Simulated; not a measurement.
Geometry optimisation, DFT r2SCAN-D3(BJ), scalar-relativistic, plane waves, PAW.

input.yaml

```yaml
crystal:
  lattice:
    - [7.53, 0.0, 0.0]
    - [-3.765, 6.521171, 0.0]
    - [0.0, 0.0, 13.0]
  atoms:
    - { symbol: B, position: [0.0, 0.0, 0.0769231] }
    - { symbol: "N", position: [0.2222222, 0.1111111, 0.0769231] }
    - { symbol: B, position: [0.0, 0.3333333, 0.0769231] }
    - { symbol: "N", position: [0.2222222, 0.4444444, 0.0769231] }
    - { symbol: B, position: [0.0, 0.6666667, 0.0769231] }
    - { symbol: "N", position: [0.2222222, 0.7777778, 0.0769231] }
    - { symbol: B, position: [0.3333333, 0.0, 0.0769231] }
    - { symbol: "N", position: [0.5555556, 0.1111111, 0.0769231] }
    - { symbol: B, position: [0.3333333, 0.3333333, 0.0769231] }
    - { symbol: "N", position: [0.5555556, 0.4444444, 0.0769231] }
    - { symbol: B, position: [0.3333333, 0.6666667, 0.0769231] }
    - { symbol: "N", position: [0.5555556, 0.7777778, 0.0769231] }
    - { symbol: B, position: [0.6666667, 0.0, 0.0769231] }
    - { symbol: "N", position: [0.8888889, 0.1111111, 0.0769231] }
    - { symbol: B, position: [0.6666667, 0.3333333, 0.0769231] }
    - { symbol: "N", position: [0.8888889, 0.4444444, 0.0769231] }
    - { symbol: B, position: [0.6666667, 0.6666667, 0.0769231] }
    - { symbol: "N", position: [0.8888889, 0.7777778, 0.0769231] }
    - { symbol: O, position: [0.588549, 0.9514602, 0.1869231] }
    - { symbol: H, position: [0.5873177, 0.8262626, 0.2023077] }
    - { symbol: H, position: [0.7255804, 1.0579046, 0.2023077] }
basis:
  ecutwfc: 500.0
kpoints:
  mp_grid: { grid: [2, 2, 1] }
hamiltonian:
  xc: r2scan
  dispersion: d3bj
scf:
  occupations: { method: gaussian, width: 0.05 }
  lower_state_search: "off"
relax:
  f_tol: 0.03
  max_steps: 60
  adjacent_minimum: "off"
```

Launched with:

```bash
$ dft run input.yaml --threads 2 --pin off --max-ram 5120MiB --backend cpu --events-out ev --progress --plain --runs-dir out
```

Task: Where does it end, and by what steps?

Result: The run converged. The force dipped under the threshold on the way, but the program's further checks kept it going. Limits of this set-up: slab without dipole correction, a typed lattice constant that wasn't relaxed here. After 38 steps the energy has fallen by 5.019 eV; H21 moved furthest, 2.00 Å. The start is strongly strained (largest force component 10 eV/Å), so its close contacts needn't be bonds. Parted: B13–O19 (1.52 → 3.19 Å).

```csv
step,energy less start (eV),largest force component (eV/Å),accepted
0,0.0000,10.232,yes
2,-3.8184,1.591,yes
4,-4.5759,0.833,yes
6,-4.9495,0.253,yes
8,-4.9987,0.307,yes
10,-5.0083,0.095,yes
12,-4.9818,1.175,no
14,-5.0093,0.136,yes
16,-5.0101,0.102,yes
18,-5.0113,0.139,yes
20,-5.0131,0.006,yes
22,-5.0097,0.637,no
24,-5.0139,0.289,yes
26,-5.0155,0.024,yes
28,-5.0164,0.125,yes
30,-5.0176,0.186,yes
32,-5.0185,0.069,yes
34,-5.0188,0.004,yes
36,-5.0190,0.061,yes
38,-5.0191,0.024,yes
```

```xyz
21
Lattice="7.5300 0.0000 0.0000 -3.7650 6.5212 0.0000 0.0000 0.0000 13.0000" Properties=species:S:1:pos:R:3
B -0.040 0.066 0.794
N 1.215 0.789 0.794
B -1.295 2.238 0.793
N -0.040 2.963 0.796
B -2.549 4.411 0.797
N -1.295 5.137 0.795
B 2.471 0.065 0.793
N 3.725 0.790 0.781
B 1.215 2.238 0.796
N 2.470 2.963 0.795
B -0.043 4.410 0.801
N 1.215 5.137 0.820
B 4.980 0.070 0.796
N 6.236 0.790 0.787
B 3.726 2.237 0.791
N 4.980 2.963 0.793
B 2.473 4.410 0.799
N 3.725 5.137 0.799
O 1.114 5.931 3.916
H 1.266 5.420 3.115
H 1.976 5.975 4.339
```

Whether the end is a true minimum wasn't checked by a vibrational analysis.

Time of the run: 5.7 min on 2 threads of AMD EPYC 9R45 96-Core Processor (Zen 5) (shared host), peak memory 2.3 GiB.
